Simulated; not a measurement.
A set of 12 reactions (ligand exchange), with CCSD(T)/CBS values in kJ/mol:

```csv
reaction,ΔE
`C[BH][GaH][CH3]` + `CC(=O)O` → `CBOC(C)=O` + `[CH3][GaH2]`,-128.6
`F[C]1=[CH][GeH]1[SiH3]` + `OBOCF` → `FCOBO[SiH3]` + `F[C]1=[CH][GeH2]1`,-61.6
`Cl[SiH2][S][GeH2][Cl]` + H₂Se → `[Cl][GeH2][SeH]` + `S[SiH2]Cl`,2.5
`C#C[O][GeH2][CH3]` + H₂S → `[CH3][GeH2][SH]` + `C#CO`,4.0
`CC[SiH](O)[SiH3]` + `CC(N)O` → `CC(O)N[SiH3]` + `CC[SiH2]O`,-49.5
`F[C@@H]([SiH3])[C@@H](F)Cl` + `[OH][SnH3]` → `[SiH3][O][SnH3]` + `FCC(F)Cl`,-134.9
`B[SiH](C)CF` + `O[SiH2][GeH2][F]` → `BO[SiH2][GeH2][F]` + `C[SiH2]CF`,-159.6
`[CH3][AlH][C](=N)[SeH]` + `O[SiH2]O` → `[CH3][AlH][O][SiH2]O` + `N=C[SeH]`,-150.7
`C[C](=S)[GeH3]` + `C[SiH2]N` → `C[SiH2][NH][GeH3]` + `CC=S`,-23.6
`F[CH](F)[GeH2][SiH3]` + `OB(O)O[SiH3]` → `OB(O[SiH3])O[SiH3]` + `F[CH](F)[GeH3]`,-55.4
`C#C[Se][SiH3]` + `C[O][Mg][OH]` → `C[O][Mg][O][SiH3]` + `C#C[SeH]`,-60.0
`CC(=N)BO` + `BCS` → `BCSBO` + `CC=N`,-98.8
```

Calculated with an electronic-structure code (gas phase, PBE0-D4/def2-TZVP geometries, no zero-point term in ΔE). CCSD(T)/CBS adds triple-zeta CCSD(T) − MP2 to the extrapolated MP2 energy (def2 sets, frozen cores). This one scheme is used for every species. DFT in def2-TZVPP. B3LYP here is the variant with VWN-RPA as its local correlation; programs differ in this. def2 core potentials past Kr. For Ga, Ge, Mg, Se, Sn outer-core shells are correlated without core-valence functions, which leaves a few kJ/mol of doubt a bond. Scalar relativity is left out up to krypton. One conformer a species, not always the lowest. Close contacts that the SMILES don't draw, and that count in the energies: S···B 2.14 Å in `BCSBO`.

Question: Give the mean, mean absolute and largest difference (level minus CCSD(T)/CBS, kJ/mol) for: PBE-D4, PBE0-D4, B3LYP-D4, ωB97X-V, B2PLYP, PBE, r2SCAN, PBE0, HF/def2-TZVPP, MP2/def2-TZVPP, CCSD/def2-TZVPP, MP2/def2-QZVPP, SCS-MP2/def2-QZVPP, CCSD/CBS(def2). (Best estimate.)

Answer: The calculation gave: 
```json
{"level": "PBE-D4", "mean": "9.3", "mean absolute": "13.4", "largest": "22.6"}
{"level": "PBE0-D4", "mean": "4.9", "mean absolute": "8.1", "largest": "14.7"}
{"level": "B3LYP-D4", "mean": "-0.4", "mean absolute": "2.5", "largest": "-5.2"}
{"level": "ωB97X-V", "mean": "-0.2", "mean absolute": "2.6", "largest": "-5.6"}
{"level": "B2PLYP", "mean": "-3.3", "mean absolute": "4.3", "largest": "-8.3"}
{"level": "PBE", "mean": "8.3", "mean absolute": "13.2", "largest": "22.7"}
{"level": "r2SCAN", "mean": "0.6", "mean absolute": "3.7", "largest": "-13.2"}
{"level": "PBE0", "mean": "3.9", "mean absolute": "8.1", "largest": "14.7"}
{"level": "HF/def2-TZVPP", "mean": "-13.9", "mean absolute": "21.3", "largest": "39.3"}
{"level": "MP2/def2-TZVPP", "mean": "-3.3", "mean absolute": "4.5", "largest": "-10.5"}
{"level": "CCSD/def2-TZVPP", "mean": "-2.8", "mean absolute": "4.7", "largest": "8.4"}
{"level": "MP2/def2-QZVPP", "mean": "-3.2", "mean absolute": "4.4", "largest": "-10.0"}
{"level": "SCS-MP2/def2-QZVPP", "mean": "-5.3", "mean absolute": "6.5", "largest": "-10.7"}
{"level": "CCSD/CBS(def2)", "mean": "-1.7", "mean absolute": "3.1", "largest": "8.7"}
```

The largest T1 diagnostic in the set is 0.016, for `CC=S` (customary mark 0.02).

CCSD(T)/CBS is a level of theory with its own doubt, and the functionals carry their triple-zeta basis error, so these figures describe this set and don't rank the functionals.

Wall times of runs on species here (3 to 15 atoms): PBE-D4/def2-TZVPP single point (48 runs), 0.2 to 14 s each on 2 to 4 threads, plus one NVIDIA H100 GPU for 3 of the runs; B3LYP-D4/def2-TZVPP single point (48 runs), 0.25 to 15 s each on 2 to 4 threads, plus one NVIDIA H100 GPU for 3 of the runs; wB97X-V/def2-TZVPP single point (48 runs), 0.45 to 14 s each on 2 to 4 threads, plus one NVIDIA H100 GPU for 3 of the runs; CCSD(T)/def2-QZVPP single point (7 runs), 6.5 s to 1.9 min each on 2 to 4 threads, plus one NVIDIA H100 GPU for 3 of the runs; PBE0-D4/def2-TZVP relaxation (48 runs), 0.6 s to 2.6 min each on 2 to 4 threads, plus one NVIDIA H100 GPU for 4 of the runs; PBE0-D4/def2-TZVP vibrational analysis (33 runs), 2.9 s to 3.7 min each on 2 to 4 threads. They ran on various AMD EPYC, Arm Neoverse and Intel Xeon processors (where recorded). Some hosts and some GPUs were shared, so the times are rough. The program was a development build.
